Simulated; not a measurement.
Consider the ligand exchange at a Ge–C bond: `B[CH2][GeH2][NH2]` + `[NH2][GeH2][OH]` → `[NH2][GeH2][O][GeH2][NH2]` + `BC`.

Gas-phase electronic energies from the program, PBE0-D4/def2-TZVP geometries. CBS: MP2 limit from def2 TZ/QZ plus the TZ coupled-cluster correction, frozen cores. This one scheme is used for every species. For Ge outer-core shells are correlated without core-valence functions, which leaves a few kJ/mol of doubt a bond. Scalar relativity is left out up to krypton. One conformer a species, not always the lowest.

```csv
species,MP2/def2-TZVPP energy (Eh)
`B[CH2][GeH2][NH2]`,-2197.83335
`[NH2][GeH2][OH]`,-2208.40882
`[NH2][GeH2][O][GeH2][NH2]`,-4340.50772
`BC`,-65.75548
```

Question: Work out ΔE.

Answer: ΔE = (-4340.50772) + (-65.75548) − (-2197.83335) − (-2208.40882) = -0.02103 Eh = -13.2 kcal/mol. CCSD(T)/CBS gives -12.6 kcal/mol.

Largest T1 diagnostic among the species: 0.012.

From PBE to PBE0 (25 % exact exchange), in def2-TZVPP and without D4, ΔE moves by −0.8 kcal/mol. In def2-TZVPP, CCSD(T) changes the Hartree–Fock value by +4.6 kcal/mol (the triples alone add +0.3 kcal/mol) and MP2 changes it by +4.9 kcal/mol. The D4 term adds −1.1 kcal/mol with B3LYP and −0.7 kcal/mol with PBE0; it sums over pairs of atoms, weighted by their polarisabilities, and B3LYP, whose exchange is more repulsive, gets the larger term.

B3LYP here is the variant with VWN-RPA as its local correlation; programs differ in this.

Wall times of runs on species here (7 to 13 atoms): PBE0-D4/def2-TZVPP single point (4 runs), 1.3 to 9.5 s each on 2 to 4 threads, plus one NVIDIA H100 GPU for one of the runs; PBE0-D4/def2-TZVP vibrational analysis (2 runs), 38 to 89 s each on 2 threads. They ran on AMD EPYC 7R13 or Arm Neoverse V1 (where recorded). Some hosts and some GPUs were shared, so the times are rough. The program was a development build.
